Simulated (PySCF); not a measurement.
C2H4BFO2, SMILES O[C@@H]1COB1F. Geometry optimised at PBE0-D3(BJ)/def2-SVP. The structure was generated by enumeration; whether it is a known compound was not checked. One conformer was computed; it need not be the lowest.

Level of theory: PBE0-D3(BJ)/def2-SVP in PySCF 2.14.0.

Harmonic wavenumbers (cm⁻¹): 149, 175, 227, 345, 459, 620, 652, 795, 909, 990, 1041, 1127, 1172, 1184, 1210, 1289, 1347, 1434, 1477, 1555, 3080, 3089, 3159, 3899. Rotational constants (GHz): 5.399, 3.346, 2.214; symmetry number 1.

Question: Work out the zero-point energy and the ideal-gas rigid-rotor harmonic-oscillator thermochemistry at 298.15 K and 1 atm.

Answer: ZPE = ½ Σ hcν = ½ × 31384 cm⁻¹ = 44.87 kcal/mol. H − E(el) = 49.11 kcal/mol. Entropy in cal/(mol K): translation 39.40, rotation 26.49, vibration 10.52, total 76.40. G − E(el) = 26.33 kcal/mol. Cp = 21.65 cal/(mol K). Modes under 150 cm⁻¹ make the vibrational entropy uncertain.
